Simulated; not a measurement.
System: trifluoro(methyl)silane, CH3F3Si (charge 0, singlet). 
Structure (B3LYP-D3(BJ)/def2-TZVP minimum search):
```xyz
8

Si     0.0359     0.0000    -0.0011
F      0.6098     1.3926    -0.4934
F      0.5927    -1.1086    -0.9871
F      0.6652    -0.2858     1.4249
C     -1.7960     0.0018     0.0534
H     -2.2085     0.2000    -0.9369
H     -2.1581     0.7710     0.7369
H     -2.1700    -0.9647     0.3943
```

Property: vertical ionisation energy (to the doublet state of charge +1; each state is the SCF solution reached for its spin; the molecule has degenerate orbitals, so one determinant may break the symmetry), in eV. Cores are frozen in the correlated levels unless marked. Open shells are spin-unrestricted. No spin-orbit coupling. No relativistic terms. CBS(X,Y): correlation extrapolated as X^-3; Hartree-Fock from the larger set.

| level | program | vertical ionisation energy (eV) |
|---|---|---|
| HF/aug-cc-pV(T+d)Z | unnamed code | 12.50 |
| r2SCAN/def2-TZVPD | unnamed code | 12.65 |
| BHLYP/def2-TZVPD | unnamed code | 13.18 |
| MP2/CBS(aug-cc-pV(T+d)Z,aug-cc-pV(Q+d)Z) | unnamed code | 13.42 |
| SCS-MP2/aug-cc-pV(T+d)Z | unnamed code | 13.30 |
| CCSD(T)/aug-cc-pV(T+d)Z | unnamed code | 13.24 |
| CCSD(T)/CBS(aug-cc-pV(T+d)Z,aug-cc-pV(Q+d)Z) | unnamed code | 13.35 |
